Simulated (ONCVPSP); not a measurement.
# uranium: variants of one ONCV potential

Base potential:

U, optimised norm-conserving Vanderbilt (ONCV), made with ONCVPSP 4.0.1 (PBE, scalar-relativistic). Core [Xe] 4f14 5d10, reference 5f3 6s2 6p6 6d1 7s2. Waves: 6s+7s: rc 2.40 bohr, ncon 3, nbas 7, qcut 6.1 1/bohr, 2 projectors; 6p: rc 2.30 bohr, ncon 5, nbas 8, qcut 5.3 1/bohr, 2 projectors, debl 0.5 Ha; 6d: rc 3.90 bohr, ncon 4, nbas 9, qcut 3.6 1/bohr, 2 projectors, debl 3.6 Ha; 5f: rc 1.80 bohr, ncon 4, nbas 9, qcut 9.7 1/bohr, 2 projectors, debl 0.5 Ha. Local part: polynomial inside 1.55 bohr (lpopt 5, dvloc0 -1 Ha). Core correction: polynomial model core, fcfact 0.7.

In the p channel the program set the typed energies aside and used -0.854, 0.250 Ha.

All-electron outer shells of the reference configuration (PBE, scalar-relativistic, ld1.x):

```json
{"shell": "5d", "level (eV)": "-98.98", "outermost node (bohr)": "0.43", "outermost maximum (bohr)": "0.80"}
{"shell": "6s", "level (eV)": "-47.86", "outermost node (bohr)": "0.78", "outermost maximum (bohr)": "1.35"}
{"shell": "6p", "level (eV)": "-23.24", "outermost node (bohr)": "0.89", "outermost maximum (bohr)": "1.61"}
{"shell": "7s", "level (eV)": "-4.23", "outermost node (bohr)": "1.75", "outermost maximum (bohr)": "3.50"}
{"shell": "5f", "level (eV)": "-3.34", "outermost node (bohr)": "0.44", "outermost maximum (bohr)": "1.05"}
{"shell": "6d", "level (eV)": "-2.33", "outermost node (bohr)": "1.07", "outermost maximum (bohr)": "2.41"}
```

Cutoffs, loose and tight: the cutoffs (Ha) at which the residual kinetic energy of the hardest occupied pseudo-wave falls to 1 and 0.1 mHa per electron. They do not see the model core or the augmentation charge, which bear on the density cutoff. Test errors are all-electron minus pseudo excitation energies from the reference, over the configurations 5f3 6s2 6p6 6d1 7s1; 5f3 6s2 6p6 6d1 7s0; 5f3 6s2 6p6 6d0 7s0; 5f2 6s2 6p6 6d2 7s2. A dash means not determined; rows that change the core or the reference have their own tests. The largest error is taken over the tests solved by every variant that gives reliable tests at all: 5f2 6s2 6p6 6d2 7s2; 5f3 6s2 6p6 6d1 7s0; 5f3 6s2 6p6 6d1 7s1.

A true bound ghost makes a file unfit for plane-wave use even where its test errors are small: the radial tests pick states by their node count and pass the ghost by.

```tsv
change	outcome	cutoff, loose	cutoff, tight	bound ghosts	GHOST(+) flags above zero	largest test error (meV)
base	generated, projector energies reset by the program	36 Ha	40 Ha	s	p, d	-19
s: qcut 4.4; p: qcut 3.8; d: qcut 2.6; f: qcut 6.9	generated, projector energies reset by the program	68 Ha	108 Ha	s	p, d	-98
s: qcut 5.9; p: qcut 5.1; d: qcut 3.5; f: qcut 9.4	generated, projector energies reset by the program	35 Ha	39 Ha	s	p, d	-18
s: qcut 7.7; p: qcut 6.7; d: qcut 4.5; f: qcut 12.2	failed: ERROR pspot: first pseudo wave function has node, program will stop	–	–	–	–	–
s: qcut 8.4; p: qcut 7.3; d: qcut 5; f: qcut 13.4	failed: ERROR pspot: first pseudo wave function has node, program will stop	–	–	–	–	–
```

**Question.** What comes out with this change to the base: s: qcut 5.2; p: qcut 4.5; d: qcut 3; f: qcut 8.2?

**Answer.** outcome: generated, projector energies reset by the program; cutoff, loose: 30 Ha; cutoff, tight: 36 Ha; bound ghosts: s; GHOST(+) flags above zero: p, d; largest test error (meV): -89.

**Question.** What comes out with this change to the base: s: qcut 6.6; p: qcut 5.8; d: qcut 3.9; f: qcut 10.6?

**Answer.** outcome: generated, projector energies reset by the program; cutoff, loose: 39 Ha; cutoff, tight: 45 Ha; bound ghosts: s; GHOST(+) flags above zero: p, d; largest test error (meV): -14.

Run times: 7 timed runs behind this (2 unconverged or failed) lasted 0.34 to 7.5 s of wall time each (median 7.5 s), on one thread (processor not recorded).
